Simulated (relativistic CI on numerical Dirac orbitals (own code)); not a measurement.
Computed by Dirac-Coulomb-Breit CI, separate exchange-only KLI orbitals for each configuration, model QED (radiative potential, 1s self-energy scaled to tabulated hydrogen-like ionisation energies up to Z = 110 and extrapolated), unscaled Slater integrals (own radial code, finite nucleus).

Configuration list (outside the closed core [Ar] 3d10): 4s²4p⁶4d¹⁰4f¹², 4s²4p⁶4d⁹4f¹³, 4s²4p⁶4d¹⁰4f¹¹5s, 4s²4p⁶4d⁸4f¹⁴, 4s²4p⁶4d¹⁰4f¹⁰5s², 4s²4p⁵4d¹⁰4f¹³, 4s²4p⁶4d¹⁰4f¹¹5p, 4s²4p⁶4d¹⁰4f¹⁰5s5p, 4s²4p⁶4d⁹4f¹²5s, 4s²4p⁶4d⁹4f¹¹5s², 4s²4p⁶4d¹⁰4f¹¹5d, 4s²4p⁶4d⁸4f¹³5s, 4s²4p⁴4d¹⁰4f¹⁴, 4s²4p⁶4d¹⁰4f¹⁰5s5d, 4s²4p⁶4d¹⁰4f¹⁰5p², 4s4p⁶4d¹⁰4f¹³, 4s²4p⁶4d⁹4f¹²5p, 4s²4p⁵4d⁹4f¹⁴, 4s²4p⁶4d¹⁰4f¹¹5f, 4s²4p⁶4d¹⁰4f¹¹6s, 4s²4p⁶4d¹⁰4f¹¹5g, 4s²4p⁶4d⁸4f¹³5d, 4s²4p⁵4d¹⁰4f¹¹5s², 4s²4p⁵4d¹⁰4f¹²5s, 4p⁶4d¹⁰4f¹⁴, 4s²4p⁶4d¹⁰4f¹¹6d, 4s4p⁶4d⁹4f¹⁴, 4s²4p⁶4d¹⁰4f¹¹7s, 4s²4p⁴4d¹⁰4f¹³5s, 4s²4p⁴4d¹⁰4f¹³5p, 4s4p⁵4d¹⁰4f¹⁴, 4p⁶4d¹⁰4f¹³5s. Levels of other configurations are missing.

At this charge energies of transitions that change n are usually good to better than 1 %, and those within a shell (Δn = 0) to a few per cent.

Outline of the computed level scheme of Lv LIX. Lowest level of each configuration: 4s²4p⁶4d¹⁰4f¹² ³H6 at 0.000 eV; 4s²4p⁶4d¹⁰4f¹¹5s ⁵I°8 at 484.282 eV.

Some strong electric-dipole decays among the lowest 45 levels: 4s²4p⁶4d¹⁰4f¹¹5s ³I°6 → 4s²4p⁶4d¹⁰4f¹² ³H6 (2.2e+08 s⁻¹); 4s²4p⁶4d¹⁰4f¹¹5s ³D°1 → 4s²4p⁶4d¹⁰4f¹² ¹D2 (1.7e+08 s⁻¹); 4s²4p⁶4d¹⁰4f¹¹5s ³G°4 → 4s²4p⁶4d¹⁰4f¹² ³F4 (8.7e+07 s⁻¹); 4s²4p⁶4d¹⁰4f¹¹5s ³P°2 → 4s²4p⁶4d¹⁰4f¹² ¹D2 (8.2e+07 s⁻¹); 4s²4p⁶4d¹⁰4f¹¹5s ¹F°3 → 4s²4p⁶4d¹⁰4f¹² ¹D2 (8.0e+07 s⁻¹); 4s²4p⁶4d¹⁰4f¹¹5s ³I°6 → 4s²4p⁶4d¹⁰4f¹² ³H5 (7.6e+07 s⁻¹); 4s²4p⁶4d¹⁰4f¹¹5s ³D°1 → 4s²4p⁶4d¹⁰4f¹² ³P0 (6.1e+07 s⁻¹); 4s²4p⁶4d¹⁰4f¹¹5s ³D°3 → 4s²4p⁶4d¹⁰4f¹² ³F4 (5.6e+07 s⁻¹).

LS names give the leading component of a level, which can be under half, so a name can repeat, a term be missing and a line seem to break the LS rules.

The calculation behind this took 17 s of wall time on one thread (processor not recorded).
